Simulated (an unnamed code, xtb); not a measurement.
One start relaxed at several levels (xtb for GFN2-xTB, else the unnamed code in def2-TZVP; the unnamed code runs restricted): C2H9ClSi2 (intended: SMILES C[SiH2][Si@@H](C)Cl), torsions set: C1-Si2-Si3-Cl5 = 180 deg, H6-C1-Si2-Si3 = -120 deg, Cl5-Si3-C4-H12 = 60 deg.

```xyz
14

C      1.9941     0.1144    -0.6394
Si     0.6630    -1.1608    -0.3493
Si    -0.9217    -0.2831     0.9541
C     -1.6596     1.2070     0.1069
Cl    -2.4175    -1.7102     1.2825
H      2.0795     0.3184    -1.7263
H      2.9623    -0.2690    -0.2572
H      1.7306     1.0508    -0.1060
H      0.0742    -1.5580    -1.6366
H      1.2462    -2.3360     0.3140
H     -0.3337     0.1217     2.2393
H     -2.4521     1.6425     0.7494
H     -0.8670     1.9631    -0.0672
H     -2.0983     0.8996    -0.8645
```
Charge 0, spin multiplicity 1.

Bonds are judged by distance (1.2 times the sum of covalent radii, 1.32 for bridging hydrogen, 1.5 where pieces are held stiffly; atoms across a flat four-ring of two O, N, S or halogen bridges, and doubly bridged s-block atoms, are not joined).

```json
[
 {"level": "GFN2-xTB", "first stationary point": "very flat minimum (lowest mode 18 cm⁻¹; its symmetry is not resolved)", "lowering from it (kcal/mol)": "0.0", "final structure": "same bonds", "point group": "C1", "Cl–Si bonds (Å)": "2.043", "C–Si bonds (Å)": "1.901 to 1.906", "Si–Si bonds (Å)": "2.323", "lowest mode (cm⁻¹)": "18", "rough cost (core-s, shared machine)": "-"},
 {"level": "PBE", "first stationary point": "minimum", "lowering from it (kcal/mol)": "0.0", "final structure": "same bonds", "point group": "C1", "Cl–Si bonds (Å)": "2.091", "C–Si bonds (Å)": "1.880 to 1.892", "Si–Si bonds (Å)": "2.355", "lowest mode (cm⁻¹)": "40", "rough cost (core-s, shared machine)": "600"},
 {"level": "PBE0", "first stationary point": "minimum", "lowering from it (kcal/mol)": "0.0", "final structure": "same bonds", "point group": "C1", "Cl–Si bonds (Å)": "(withheld)", "C–Si bonds (Å)": "(withheld)", "Si–Si bonds (Å)": "(withheld)", "lowest mode (cm⁻¹)": "40", "rough cost (core-s, shared machine)": "1000"}
]
```

Q: Estimate the withheld PBE0 entries.

A: 
- PBE0, Cl–Si bonds (Å): 2.075
- PBE0, C–Si bonds (Å): 1.867 to 1.880
- PBE0, Si–Si bonds (Å): 2.346

PBE: Another start of this set ends 0.53 kcal/mol lower at this level (same bonds; that end against this one: another conformation, C–Si–Si–Cl torsions 54° against 178°; C1).
PBE0: Another start of this set ends 0.54 kcal/mol lower at this level (same bonds; that end against this one: another conformation, C–Si–Si–Cl torsions 54° against 178°; C1).
